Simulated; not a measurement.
Isolated molecules relaxed with PBE0-D4/def2-TZVP; ΔE leaves out vibrations. CCSD(T)/CBS adds triple-zeta CCSD(T) − MP2 to the extrapolated MP2 energy (def2 sets, frozen cores). DFT in def2-TZVPP. Each species was taken in one conformer, which may not be the lowest.

Reaction (redistribution): `BB1CN1` + `O=C=NB(Cl)Cl` → `ClB(Cl)B1CN1` + `BN=C=O`

| level | ΔE (kJ/mol) | difference from CCSD(T)/CBS |
| --- | --- | --- |
| LDA (SPW92) | -15.4 | 2.6 |
| revPBE-D4 | -13.2 | 4.8 |
| BLYP-D4 | -16.5 | 1.5 |
| B97M-V | -7.2 | 10.8 |
| PBE0-D4 | -15.5 | 2.5 |
| BHLYP-D4 | -16.5 | 1.5 |
| CAM-B3LYP-D4 | -16.8 | 1.2 |
| ωB97M-V | -14.8 | 3.2 |
| PBE0 | -15.7 | 2.3 |
| CCSD/CBS(def2) | -17.2 | 0.8 |
| CCSD(T)/CBS | -18.0 | 0 |

Largest T1 diagnostic among the species: 0.017.

Leaving LDA and LC-ωPBE aside and taking each functional with its dispersion term where it has one, the values, not all of them listed here, spread over 10.6 kJ/mol, from B2PLYP to B97M-V. At CCSD(T), def2-SVP lies −3.6 kJ/mol from the extrapolated value and def2-TZVPP −0.7 kJ/mol.

CCSD(T)/CBS has its own doubt, a few kJ/mol and more with outer-core shells, so smaller differences from it don't rank the levels.

Wall times of runs on species here (6 to 9 atoms): revPBE-D4/def2-TZVPP single point (4 runs), 1.1 to 2.3 s each; PBE0-D4/def2-TZVP vibrational analysis (4 runs), 49 s to 2.6 min each. They ran on 2 to 4 threads of various AMD EPYC and Arm Neoverse processors (where recorded). Some hosts were shared, and the program was a development build.
